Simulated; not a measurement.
Reactions of C₂H₇AlBF, SMILES `C[CH]([AlH2])BF`.

Computed with an electronic-structure code on PBE0-D4/def2-TZVP structures; ΔE is electronic, products minus reactants. CBS: MP2 limit from def2 TZ/QZ plus the TZ coupled-cluster correction, frozen cores. This one scheme is used for every species. def2 core potentials past Kr. For Sn outer-core shells are correlated without core-valence functions, which leaves a few kJ/mol of doubt a bond. Each species was taken in one conformer, which may not be the lowest. Close contacts that the SMILES don't draw, and that count in the energies: Cl···Al 2.56 Å in `C[CH]([AlH2])[SiH2]Cl`; Al···F 2.07 Å in `CC(F)[BH][AlH2]`.

Problem. Order these by ΔE at CCSD(T)/CBS, lowest first. (Estimate.)
A. `C[CH]([AlH2])BF` + `CCO` → `CCOBF` + `C[CH2][AlH2]`
B. `C[CH]([AlH2])BF` + `N#C[SiH2]Cl` → `N#CBF` + `C[CH]([AlH2])[SiH2]Cl`
C. `C[CH]([AlH2])BF` + `O[SiH2]S` → `O[SiH2]SBF` + `C[CH2][AlH2]`
D. `C[CH]([AlH2])BF` → `CC(F)[BH][AlH2]`
E. `C[CH]([AlH2])BF` → `CB[CH](F)[AlH2]`
F. `C[CH]([AlH2])BF` + NH₃ → `CC(N)BF` + `[AlH3]`
G. `C[CH]([AlH2])BF` + `N[CH2][SnH3]` → `FBN[CH2][SnH3]` + `C[CH2][AlH2]`
H. `C[CH]([AlH2])BF` → `C[BH][Al]([CH3])[F]`

Solution. A (-116.9 kJ/mol), G (-105.3 kJ/mol), H (-48.8 kJ/mol), C (-37.3 kJ/mol), B (-6.5 kJ/mol), F (+99.8 kJ/mol), E (+201.5 kJ/mol), D (+252.2 kJ/mol).

Largest T1 diagnostic: 0.015, for `N#CBF`.

Wall-clock times of runs on species here (4 to 13 atoms): PBE0-D4/def2-TZVP relaxation (17 runs), 1.1 s to 2.2 min each; PBE0-D4/def2-TZVP vibrational analysis (12 runs), 6 s to 3.5 min each. They ran on 2 to 4 threads of various AMD EPYC, Arm Neoverse and Intel Xeon processors (where recorded). Some hosts were shared, and the program was a development build.
